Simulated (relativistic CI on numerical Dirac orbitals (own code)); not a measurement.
# Calculated levels, Md IV

Method of calculation: Dirac-Coulomb-Breit CI, orbitals from a KLI potential per configuration, a model potential for QED, valence Slater integrals scaled by 0.85, P86 correlation estimate, and configurations built on the next ion tied to the tabulated ionisation energy (semi-empirical) (own radial code, finite nucleus).

CI space (outside the closed core [Xe] 4f14 5d10 6s2): 5f12.6p6, 5f11.6p6.6d, 5f11.6p6.7s, 5f11.6p6.7p, 5f11.6p6.7d, 5f11.6p6.8s, 5f11.6p6.6f, 5f11.6p6.7f, 5f12.6p5.6d, 5f11.6p6.5g, 5f14.6p4, 5f13.6p5, 5f10.6p6.6d.7s, 5f12.6p5.6f, 5f10.6p6.7s2, 5f11.6p6.8p, 5f12.6p5.7s, 5f11.6p6.8d, 5f11.6p6.8f, 5f10.6p6.7s.7p, 5f13.6p4.6d, 5f12.6p5.8s, 5f12.6p5.7d. Levels of other configurations are missing.

The lowest level is 5f12.6p6 3H_6, with 97 % of that term; Hund's rules for 5f12.6p6 give 3H with J = 6, in agreement.

| No. | Configuration | Term | J | E (eV) | % | Next component (%) | jj configuration (%) |
| --- | --- | --- | --- | --- | --- | --- | --- |
| 1 | 5f12.6p6 | 3H | 6 | 0.0000 | 97 | 3 1I | 5f7/2^6 (95) |
| 2 | 5f12.6p6 | 3F | 4 | 0.4150 | 59 | 35 1G | 5f7/2^6 (99) |
| 3 | 5f12.6p6 | 1D | 2 | 1.7111 | 48 | 38 3F | 5f7/2^6 (87) |
| 4 | 5f12.6p6 | 3H | 5 | 1.8598 | 100 |  | 5f5/2^5 5f7/2^7 (100) |
| 5 | 5f12.6p6 | 3F | 4 | 2.3071 | 35 | 34 3H | 5f5/2^5 5f7/2^7 (97) |
| 6 | 5f12.6p6 | 3F | 3 | 2.4369 | 99 |  | 5f5/2^5 5f7/2^7 (99) |
| 7 | 5f12.6p6 | 3P | 2 | 3.7218 | 54 | 42 3F | 5f5/2^5 5f7/2^7 (72) |
| 8 | 5f12.6p6 | 3P | 0 | 3.8712 | 78 | 21 1S | 5f7/2^6 (86) |
| 9 | 5f12.6p6 | 3H | 4 | 4.1034 | 61 | 34 1G | 5f5/2^4 5f7/2^8 (97) |
| 10 | 5f12.6p6 | 1I | 6 | 4.3067 | 97 | 3 3H | 5f5/2^5 5f7/2^7 (95) |
| 11 | 5f12.6p6 | 3P | 1 | 4.6425 | 99 |  | 5f5/2^5 5f7/2^7 (99) |
| 12 | 5f12.6p6 | 1D | 2 | 5.5765 | 48 | 32 3P | 5f5/2^4 5f7/2^8 (82) |
| 13 | 5f11(4I°).6d | 5G° | 6 | 8.7306 | 64 | 16 5H° | 5f7/2^5 6d3/2 (87) |
| 14 | 5f11(4I°).6d | 5H° | 7 | 8.9472 | 65 | 15 5I° | 5f7/2^5 6d3/2 (78) |
| 15 | 5f12.6p6 | 1S | 0 | 8.9840 | 78 | 21 3P | 5f5/2^4 5f7/2^8 (85) |
| 16 | 5f11(4I°).6d | 3L° | 9 | 9.1901 | 46 | 27 5L° | 5f7/2^5 6d3/2 (89) |
| 17 | 5f11(4I°).6d | 5I° | 8 | 9.3463 | 39 | 26 5K° | 5f7/2^5 6d3/2 (82) |
| 18 | 5f11(4I°).6d | 5L° | 10 | 9.7785 | 88 | 11 3M° | 5f7/2^5 6d5/2 (90) |
| 19 | 5f11(2G°).6d | 3F° | 4 | 9.7903 | 28 | 22 5D° | 5f7/2^5 6d3/2 (92) |
| 20 | 5f11(4I°).6d | 5G° | 5 | 9.9099 | 37 | 21 3G° | 5f7/2^5 6d5/2 (44) |
| 21 | 5f11(4I°).6d | 5K° | 9 | 10.0290 | 69 | 27 3L° | 5f7/2^5 6d5/2 (88) |
| 22 | 5f11(4I°).7s | 5I° | 8 | 10.0467 | 70 | 10 5f11.6p6.6d 3K° | 5f7/2^5 7s (70) |
| 23 | 5f11(4I°).6d | 3H° | 6 | 10.0756 | 23 | 23 5G° | 5f7/2^5 6d5/2 (40) |
| 24 | 5f11(2G°).6d | 3F° | 3 | 10.1572 | 27 | 21 3D° | 5f7/2^5 6d3/2 (81) |
| 25 | 5f11(4I°).7s | 3I° | 7 | 10.1599 | 29 | 20 5f11.6p6.6d 3I° | 5f7/2^5 7s (40) |
| 26 | 5f11(2G°).6d | 3G° | 5 | 10.1623 | 28 | 22 3H° | 5f7/2^5 6d3/2 (77) |
| 27 | 5f11(4I°).6d | 5I° | 8 | 10.2965 | 40 | 30 3K° | 5f7/2^5 6d5/2 (68) |
| 28 | 5f11(4F°).6d | 3H° | 6 | 10.3997 | 22 | 20 5H° | 5f7/2^5 6d3/2 (71) |
| 29 | 5f11(2D°).6d | 3F° | 2 | 10.4034 | 36 | 25 3D° | 5f7/2^5 6d3/2 (88) |
| 30 | 5f11(4I°).7s | 3I° | 7 | 10.4206 | 34 | 17 5f11.6p6.6d 3I° | 5f7/2^5 7s (45) |
| 31 | 5f11(2H°).6d | 3G° | 5 | 10.4827 | 26 | 17 3H° | 5f7/2^5 6d3/2 (51) |
| 32 | 5f11(2G°).6d | 3G° | 4 | 10.5806 | 28 | 24 3F° | 5f7/2^5 6d3/2 (76) |
| 33 | 5f11.6p6.6d | 3I° | 7 | 10.7049 | 20 | 16 3K° | 5f7/2^5 6d3/2 (61) |
| 34 | 5f11.6p6.6d | 3H° | 6 | 10.7613 | 22 | 19 3I° | 5f7/2^5 6d3/2 (42) |
| 35 | 5f11(2D°).6d | 3D° | 1 | 10.8201 | 30 | 25 5D° | 5f7/2^5 6d3/2 (87) |
| 36 | 5f11(4I°).6d | 3G° | 5 | 10.8471 | 47 | 18 5H° | 5f5/2^5 5f7/2^6 6d3/2 (58) |
| 37 | 5f11.6p6.6d | 3D° | 3 | 10.9424 | 21 | 21 3F° | 5f7/2^5 6d3/2 (82) |
| 38 | 5f11(4I°).6d | 5L° | 8 | 10.9974 | 52 | 22 3L° | 5f5/2^5 5f7/2^6 6d3/2 (89) |
| 39 | 5f11(2G°).6d | 3H° | 6 | 11.0141 | 37 | 18 5G° | 5f7/2^5 6d5/2 (61) |
| 40 | 5f11(2P°).6d | 3P° | 0 | 11.0242 | 49 | 44 5D° | 5f7/2^5 6d3/2 (70) |
| 41 | 5f11(2G°).6d | 3I° | 7 | 11.0834 | 38 | 33 5H° | 5f7/2^5 6d5/2 (87) |
| 42 | 5f11(4I°).6d | 5G° | 4 | 11.1862 | 33 | 23 3F° | 5f7/2^5 6d5/2 (41) |
| 43 | 5f11(2G°).7s | 3G° | 5 | 11.1955 | 15 | 15 5F° | 5f7/2^5 7s (36) |
| 44 | 5f11(2D°).6d | 3D° | 2 | 11.2365 | 32 | 19 3P° | 5f7/2^5 6d3/2 (42) |
| 45 | 5f11(4I°).6d | 3I° | 7 | 11.2683 | 41 | 32 5K° | 5f5/2^5 5f7/2^6 6d3/2 (78) |

Energies count from the lowest computed level; ° marks odd parity. Percentages are summed over parent terms; the parents shown are those of the largest component, closed shells are left out there. Filled j subshells are mostly left out of the jj labels.

The mean weight of the leading LS term, summed over parents, in these 45 levels is 49 %, and that of the leading jj configuration (from the same eigenvectors) 75 %, so jj coupling describes them better and the LS labels are nominal.

Configurations that consist of the next ion and one excited electron were tied to the tabulated ionisation energy; Rydberg ones are usually within 1,000 to 3,000 cm⁻¹ and the lowest ones within about 6,000 (9,000 in d shells), while levels on excited terms of the next ion carry the error of that term, and the other configurations can be misplaced by 10,000 cm⁻¹ or more. Rates follow the energies as ν³ (E1, M1) or ν⁵ (E2), so rates, branching and lifetimes can be off by large factors. The fine structure of a lone outer electron comes out too small, for d and f at times inverted, and misplaced configurations move strength between like terms.

LS names give the leading component of a level, which can be under half, so a name can repeat, a term be missing and a line seem to break the LS rules.

The run behind this took 19 s of wall time on one thread (processor not recorded).
